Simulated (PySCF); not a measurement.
Oxepane, C6H12O.
Structure used (PBE0-D3(BJ)/def2-SVP), in Å, numbered top down from 1:
```
atom  x, y, z in Å
C1    -0.5366    1.3715    0.2819
C2     0.7710    1.2866   -0.5059
C3     1.6399    0.0710   -0.2036
C4     0.9166   -1.2668   -0.2505
O5     0.0182   -1.3959    0.8209
C6    -1.3193   -1.0627    0.5726
C7    -1.5424    0.2889   -0.1081
H8    -0.3315    1.3254    1.3656
H9    -0.9880    2.3593    0.0954
H10    0.5225    1.2961   -1.5832
H11    1.3651    2.1984   -0.3285
H12    2.4926    0.0447   -0.9036
H13    2.0693    0.1629    0.8087
H14    0.4083   -1.4140   -1.2243
H15    1.6518   -2.0827   -0.1520
H16   -1.7970   -1.0611    1.5651
H17   -1.8180   -1.8576   -0.0204
H18   -2.5686    0.6121    0.1325
H19   -1.5222    0.1722   -1.2056
```

Computed with PySCF, TDDFT wB97X-D/def2-SVPD, vertical, gas phase, core orbitals frozen in the response.

Ground-to-excited transition dipoles (e·a0, same axes as the geometry; the sign carries no meaning), for the states with f of 0.002 or more among the lowest 7:

```csv
state,E (eV),μx,μy,μz
S1,7.378,-0.055,-0.212,-0.231
S2,7.986,0.278,0.183,0.205
S3,8.137,0.489,-0.042,-0.073
S4,8.411,0.152,-0.049,-0.031
S5,8.623,-0.124,0.086,0.131
S6,8.757,0.040,0.172,0.060
S7,9.005,-0.256,-0.171,0.015
```

(1) What oscillator strength does each state have?

(2) What angle do the transition dipoles of S2 and S7 make?

(3) How is the summed strength of these states shared among x, y and z?

(4) What peak molar absorption coefficient would the strongest computed level give as a lone Gaussian band 0.5 eV wide at half height?

Answers

(1) f = (2/3) ΔE |μ|² with ΔE in hartree (27.2114 eV).

```
state  |μ|² (au)  |μ| (D)      f
   S1      0.101     0.81  0.018
   S2      0.153     0.99  0.030
   S3      0.246     1.26  0.049
   S4      0.026     0.41  0.005
   S5      0.040     0.51  0.008
   S6      0.035     0.47  0.007
   S7      0.095     0.78  0.021
```

(2) |cos θ| = |μa·μb| / (|μa| |μb|) = 0.82, so θ ≈ 34° (taken between 0 and 90°, since the signs are arbitrary).

(3) (2/3) Σ ΔE μα² gives 0.086 for x, 0.030 for y and 0.024 for z, 0.140 in all.

(4) ε(max) = 2.175×10⁸ f / FWHM, with the width in cm⁻¹. S3: 2.175×10⁸ × 0.0491 / 4033 ≈ 2600 L mol⁻¹ cm⁻¹.

The vertical ionisation energy (ΔSCF) is 9.34 eV, 0.33 eV above S7.

One conformer stands for the species.

Without π bonds the low states may be Rydberg-like; a valence basis with one diffuse set may place them up to an eV too high.

Timing: the TDDFT wB97X-D/def2-SVPD run behind this (19 atoms in its input) took 72 s on one thread (processor not recorded).
